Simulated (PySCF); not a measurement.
Precursor series Hf OH-OCH3. Isolated molecules, 0 K electronic values unless said otherwise. One relaxed conformer stands for each flexible species; it need not be the lowest.

The HOMO from two functionals at the same geometries (BP86-D3(BJ)/def2-SVP), both in PySCF: PBE-D3(BJ)/def2-TZVP and B3LYP-D3(BJ)/def2-TZVP. B3LYP has the VWN-RPA correlation part, as in Gaussian. 

| species | PBE-D3(BJ)/def2-TZVP (eV) |
|---|---|
| 1 of 4 OH replaced by OCH3 ([Hf(OH)3(OCH3)]) | -6.24 |
| 2 of 4 OH replaced by OCH3 | -6.05 |
| 3 of 4 OH replaced by OCH3 ([Hf(OH)(OCH3)3]) | -5.99 |
| 4 of 4 OH replaced by OCH3 | -6.00 |

What does B3LYP-D3(BJ)/def2-TZVP give for each?


- 1 of 4 OH replaced by OCH3 ([Hf(OH)3(OCH3)]): -7.56
- 2 of 4 OH replaced by OCH3: -7.34
- 3 of 4 OH replaced by OCH3 ([Hf(OH)(OCH3)3]): -7.27
- 4 of 4 OH replaced by OCH3: -7.28
Over these rows, drawn at random from the members with no instability flagged (it was tested for open shells, ions and some series alone), PBE minus B3LYP-D3(BJ): mean +1.29 eV, from +1.28 eV to +1.31 eV.
